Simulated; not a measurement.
`c1coc(-c2ccc(-c3ccc(-c4ccc(-c5ccc(-c6ccc(-c7ccc(-c8ccco8)o7)o6)o5)o4)o3)o2)c1`. Total charge 0; triplet. Geometry PBE-D4/def2-SVP, that of the neutral singlet.

```xyz
58

C     3.084    5.420    9.027
C     2.561    6.553    9.607
O     1.498    7.012    8.887
C     1.331    6.162    7.826
C     0.257    6.452    6.920
C    -0.702    7.456    6.878
C    -1.496    7.202    5.727
C    -0.976    6.056    5.133
C    -1.350    5.322    3.959
C    -2.361    5.509    3.020
C    -2.236    4.455    2.077
C    -1.156    3.683    2.493
C    -0.542    2.503    1.967
C     0.537    1.729    2.380
C     0.660    0.675    1.435
C    -0.350    0.865    0.499
C    -0.746    0.153   -0.677
C    -1.762    0.358   -1.604
C    -1.652   -0.689   -2.558
C    -0.575   -1.473   -2.158
C     0.018   -2.654   -2.708
C     1.090   -3.452   -2.327
C     1.182   -4.491   -3.293
C     0.160   -4.268   -4.209
C    -0.269   -4.950   -5.392
C    -1.296   -4.711   -6.296
C    -1.220   -5.743   -7.272
C    -0.151   -6.550   -6.906
C     0.419   -7.734   -7.485
C     1.483   -8.547   -7.128
C     1.545   -9.576   -8.120
C     0.520   -9.322   -9.003
O    -0.169   -8.206   -8.628
O     0.429   -6.070   -5.762
O    -0.549   -3.150   -3.853
O    -0.023   -0.962   -1.013
O    -1.083    1.978    0.822
O    -0.618    4.210    3.637
O     0.091    5.601    5.861
C     2.287    5.158    7.868
H     3.939    4.840    9.389
H     2.821    7.136   10.496
H    -0.806    8.272    7.600
H    -2.351    7.784    5.367
H    -3.101    6.316    3.022
H    -2.853    4.267    1.193
H     1.154    1.918    3.265
H     1.395   -0.136    1.425
H    -2.491    1.174   -1.581
H    -2.276   -0.866   -3.439
H     1.725   -3.292   -1.450
H     1.903   -5.313   -3.330
H    -2.011   -3.883   -6.245
H    -1.862   -5.892   -8.145
H     2.133   -8.409   -6.258
H     2.259  -10.405   -8.174
H     0.164   -9.818   -9.912
H     2.391    4.342    7.146
```

Single mean-field runs in def2-SVP are fitted with def2-universal-jkfit. At PBE0-D4/def2-SVP a singlet of charge 0 lies 1.86 eV below the triplet at the same geometry.

(1) Estimate the α-spin orbital energies around the gap (eV) with PBE-D4/def2-SVP, PBE0-D4/def2-SVP.

Results:

(1) 
```tsv
orbital	PBE-D4/def2-SVP	PBE0-D4/def2-SVP
HOMO−5	-6.34	-7.52
HOMO−4	-5.77	-6.87
HOMO−3	-5.19	-6.22
HOMO−2	-4.64	-5.49
HOMO−1	-4.27	-5.10
HOMO	-2.57	-3.06
LUMO	-2.18	-1.71
LUMO+1	-1.74	-1.18
LUMO+2	-1.29	-0.61
LUMO+3	-0.92	-0.14
LUMO+4	-0.58	0.29
LUMO+5	-0.25	0.65
β HOMO	-4.48	-5.14
β LUMO	-4.02	-3.75
```

Wall times with 58 atoms in the input: PBE-D4/def2-SVP single point, 14 s; PBE0-D4/def2-SVP single point, 26 s. They ran on one NVIDIA H100 GPU, with 2 threads of AMD EPYC 7R13. Launch command: `dft run in.yaml --threads 2 --pin off --events-out ev --progress --plain --max-ram 32768MiB --backend cuda --devices 0, --max-vram 18GiB`. Each time covers all that its run computed. The hosts and some GPUs were shared, and the program was a development build.
